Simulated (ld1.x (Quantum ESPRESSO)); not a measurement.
## Plane-wave convergence, PAW potential for samarium

samarium, PAW, made with ld1.x (Quantum ESPRESSO) 7.5 (PBE, scalar-relativistic). Core [Kr] 4d10, reference 4f6 5s2 5p6 5d0 6s0 6p0 (charge +2). Waves: 5s (bound): rcut 1.80, rcutus 1.85 bohr; 6s (bound, empty): rcut 1.80, rcutus 1.85 bohr; 5p (bound): rcut 2.45, rcutus 3.15 bohr; 6p (bound, empty): rcut 2.45, rcutus 3.15 bohr; 5d (bound, empty): rcut 2.85, rcutus 3.85 bohr; 5d channel at 3.25 Ry: rcut 2.85, rcutus 3.85 bohr; 4f (bound): rcut 1.35, rcutus 1.60 bohr; 4f channel at -0.15 Ry: rcut 1.35, rcutus 1.60 bohr. Local part: all-electron potential smoothed inside 2.55 bohr (lloc = -2). Core correction: Bessel-smoothed model core inside 1.30 bohr. Augmentation charge: PSQ, inside the norm-conserving radii.

The pseudo-atom Hamiltonian at the reference potential is diagonalised in spherical Bessel functions j_l(qr) that vanish at 20 bohr, with q² up to the cutoff. All-electron valence levels (Ry): 5s -4.1634, 6s -1.0128, 5p -2.6850, 6p -0.7209, 5d -1.0011, 4f -1.1547.

How do the lowest levels (Ry) of each channel move with the cutoff, and are there ghosts?

```json
{"cutoff (Ry)": "8", "s #1": "-4.1249", "s #2": "-1.0083", "p #1": "-2.6844", "p #2": "-0.7208", "p #3": "-0.3291", "d #1": "-1.0009", "d #2": "-0.3634", "f #1": "-0.3067", "Σ f·Δε (mRy)": "5169.2"}
{"cutoff (Ry)": "18", "s #1": "-4.1632", "s #2": "-1.0127", "p #1": "-2.6850", "p #2": "-0.7209", "p #3": "-0.3291", "d #1": "-1.0011", "d #2": "-0.3648", "f #1": "-0.5411", "Σ f·Δε (mRy)": "3682.4"}
{"cutoff (Ry)": "30", "s #1": "-4.1633", "s #2": "-1.0128", "p #1": "-2.6850", "p #2": "-0.7209", "p #3": "-0.3291", "d #1": "-1.0011", "d #2": "-0.3648", "f #1": "-1.0406", "Σ f·Δε (mRy)": "684.8"}
{"cutoff (Ry)": "50", "s #1": "-4.1634", "s #2": "-1.0128", "p #1": "-2.6850", "p #2": "-0.7209", "p #3": "-0.3291", "d #1": "-1.0011", "d #2": "-0.3648", "f #1": "-1.1525", "Σ f·Δε (mRy)": "13.0"}
{"cutoff (Ry)": "70", "s #1": "-4.1634", "s #2": "-1.0128", "p #1": "-2.6850", "p #2": "-0.7209", "p #3": "-0.3291", "d #1": "-1.0011", "d #2": "-0.3648", "f #1": "-1.1540", "Σ f·Δε (mRy)": "4.2"}
{"cutoff (Ry)": "110", "s #1": "-4.1634", "s #2": "-1.0128", "p #1": "-2.6850", "p #2": "-0.7209", "p #3": "-0.3291", "d #1": "-1.0011", "d #2": "-0.3648", "f #1": "-1.1546", "Σ f·Δε (mRy)": "0.4"}
{"cutoff (Ry)": "400", "s #1": "-4.1634", "s #2": "-1.0128", "p #1": "-2.6850", "p #2": "-0.7209", "p #3": "-0.3291", "d #1": "-1.0011", "d #2": "-0.3648", "f #1": "-1.1547", "Σ f·Δε (mRy)": "0.0"}
```

Result: no extra level below or beside the all-electron valence levels (s, p, d, f tested); 10 mRy is reached at 55 Ry and 1 mRy at 90 Ry.

Test run stopped at test 4 of 7 (negative rho).

Time and hardware: the calculation behind this took 6.5 s of wall time on one thread (processor not recorded).
